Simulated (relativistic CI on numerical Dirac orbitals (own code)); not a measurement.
**Electric-dipole lines of Po+**

Method of calculation: Dirac-Coulomb-Breit CI, separate exchange-only KLI orbitals for each configuration, a model potential for QED, valence Slater integrals scaled by 0.85, P86 correlation estimate, and configurations built on the next ion tied to the tabulated ionisation energy (semi-empirical) (own radial code, finite nucleus).

CI space (outside the closed core [Xe] 4f14 5d10): 6s2.6p3, 6s2.6p2.6d, 6s2.6p2.7s, 6s2.6p2.7p, 6s2.6p2.7d, 6s2.6p2.8s, 6s2.6p2.6f, 6s2.6p2.7f, 6s.6p4, 6s2.6p.6d2, 6p5, 6s2.6p2.8p, 6s2.6p.5f2, 6s.6p3.6d, 6s2.6p2.5f, 6s2.6p2.8d, 6s2.6p2.5g, 6s2.6p2.8f. Levels of other configurations are missing.

| λ vac (nm) | Lower | Upper | A (s⁻¹) | E lower (cm⁻¹) | E upper (cm⁻¹) |
| --- | --- | --- | --- | --- | --- |
| 66.218 | 6s2.6p3 4S°_3/2 [1] | 6s2.6p2.7d 2D_3/2 [106] | 3.94e+09 | 0.0 | 151017.5 |
| 72.494 | 6s2.6p3 4S°_3/2 [1] | 6s2.6p2.8d 2D_5/2 [58] | 1.65e+09 | 0.0 | 137941.6 |
| 72.876 | 6s2.6p3 2D°_3/2 [2] | 6s2.6p2.7d 2D_3/2 [120] | 4.82e+09 | 17224.6 | 154444.0 |
| 73.352 | 6s2.6p3 2D°_3/2 [2] | 6s2.6p2.7d 2P_1/2 [117] | 5.49e+09 | 17224.6 | 153552.7 |
| 74.742 | 6s2.6p3 2D°_3/2 [2] | 6s2.6p2.7d 2D_3/2 [106] | 2.41e+09 | 17224.6 | 151017.5 |
| 75.457 | 6s2.6p3 2D°_3/2 [2] | 6s2.6p2.7d 2D_5/2 [98] | 1.46e+09 | 17224.6 | 149751.0 |
| 75.684 | 6s2.6p3 4S°_3/2 [1] | 6s2.6p2.6d 2D_3/2 [50] | 2.07e+09 | 0.0 | 132128.8 |
| 75.966 | 6s2.6p3 2D°_5/2 [3] | 6s2.6p2.7d 2F_7/2 [121] | 6.04e+09 | 22839.2 | 154476.6 |
| 75.985 | 6s2.6p3 2D°_5/2 [3] | 6s2.6p2.7d 2D_3/2 [120] | 2.41e+09 | 22839.2 | 154444.0 |
| 76.157 | 6s2.6p3 2D°_3/2 [2] | 6s2.6p2.7d 2D_3/2 [90] | 3.18e+09 | 17224.6 | 148531.7 |
| 76.160 | 6s2.6p3 2D°_5/2 [3] | 6s2.6p2.7d 2D_5/2 [119] | 7.44e+09 | 22839.2 | 154140.9 |
| 76.551 | 6s2.6p3 4S°_3/2 [1] | 6s2.6p2.6d 4P_1/2 [47] | 1.09e+10 | 0.0 | 130631.8 |
| 76.803 | 6s2.6p3 4S°_3/2 [1] | 6s2.6p2.6d 2D_5/2 [45] | 5.33e+09 | 0.0 | 130203.1 |
| 76.960 | 6s2.6p3 2D°_5/2 [3] | 6s2.6p2.7d 2P_3/2 [113] | 4.78e+09 | 22839.2 | 152776.5 |
| 77.187 | 6s2.6p3 4S°_3/2 [1] | 6s2.6p2.6d 2P_3/2 [43] | 7.64e+09 | 0.0 | 129555.4 |
| 79.737 | 6s2.6p3 2D°_3/2 [2] | 6s2.6p2.7d 2P_3/2 [64] | 1.94e+09 | 17224.6 | 142636.3 |
| 81.528 | 6s2.6p3 4S°_3/2 [1] | 6s2.6p2.6d 2D_5/2 [29] | 2.87e+09 | 0.0 | 122656.8 |
| 88.512 | 6s2.6p3 2D°_3/2 [2] | 6s2.6p2.6d 2D_5/2 [45] | 1.38e+09 | 17224.6 | 130203.1 |
| 91.755 | 6s2.6p3 2D°_3/2 [2] | 6s2.6p2.6d 2D_3/2 [35] | 2.06e+09 | 17224.6 | 126210.6 |
| 92.085 | 6s2.6p3 2D°_3/2 [2] | 6s2.6p2.6d 2F_5/2 [34] | 4.00e+09 | 17224.6 | 125819.3 |
| 94.020 | 6s2.6p3 4S°_3/2 [1] | 6s2.6p2.7s 4P_3/2 [13] | 1.37e+09 | 0.0 | 106360.3 |
| 94.198 | 6s2.6p3 2D°_5/2 [3] | 6s2.6p2.6d 2F_7/2 [42] | 4.73e+09 | 22839.2 | 128998.6 |
| 97.126 | 6s2.6p3 4S°_3/2 [1] | 6s2.6p2.6d 4F_5/2 [10] | 2.71e+09 | 0.0 | 102959.0 |
| 345.27 | 6s2.6p2.6d 4F_3/2 [8] | 6s2.6p2.7p 4D°_5/2 [33] | 1.33e+08 | 96666.1 | 125628.9 |
| 351.15 | 6s2.6p2.6d 4F_3/2 [8] | 6s2.6p2.7p 4D°_5/2 [31] | 1.57e+08 | 96666.1 | 125144.3 |
| 485.48 | 6s2.6p2.7s 4P_3/2 [11] | 6s2.6p2.7p 4D°_5/2 [33] | 7.00e+07 | 105030.7 | 125628.9 |
| 504.75 | 6s2.6p2.7s 4P_5/2 [16] | 6s2.6p2.7p 4D°_7/2 [46] | 1.31e+08 | 110647.0 | 130458.7 |
| 507.50 | 6s2.6p2.7s 4P_1/2 [6] | 6s2.6p2.7p 4D°_3/2 [14] | 1.38e+08 | 87415.3 | 107119.7 |
| 513.46 | 6s2.6p2.7p 4D°_7/2 [46] | 6s2.6p2.7d 4F_9/2 [100] | 1.30e+08 | 130458.7 | 149934.5 |
| 770.88 | 6s2.6p2.7p 4D°_5/2 [31] | 6s2.6p2.5g 4H_7/2 [60] | 5.28e+07 | 125144.3 | 138116.5 |

Terms are leading LS components. Brackets give the number of a level in order of energy, since labels repeat. The list gives strong lines, with weight on those to low levels, without configurations that were not tied to measured data, without lines whose two gauges differ by over a factor of 2.5, among the lowest 124 of 493 levels, so that lines to higher ones, which can be the strongest, are missing, and without lines across small gaps between configurations, and without 72 lines that miss the measured interval by over 3.5 %, start from a term whose rates miss tabulated ones by over 60 %, have gauges far apart or, lacking measured levels, span too small a gap for the errors found; lines with a level outside our table were not tested and can miss by more. Levels whose partners in the same complex of configurations lie outside the list can be far off, and so can their lines. Rates are taken at the computed energies, electric ones in the length gauge.

Configurations that consist of the next ion and one excited electron were tied to the tabulated ionisation energy; Rydberg ones are usually within 1,000 to 3,000 cm⁻¹ and the lowest ones within about 6,000 (9,000 in d shells), while levels on excited terms of the next ion carry the error of that term, and the other configurations can be misplaced by 10,000 cm⁻¹ or more. Rates follow the energies as ν³ (E1, M1) or ν⁵ (E2), so rates, branching and lifetimes can be off by large factors. The fine structure of a lone outer electron comes out too small, for d and f at times inverted, and misplaced configurations move strength between like terms.

LS names give the leading component of a level, which can be under half, so a name can repeat, a term be missing and a line seem to break the LS rules.

Run time: the calculation behind this needed 5.5 s on one thread (processor not recorded).
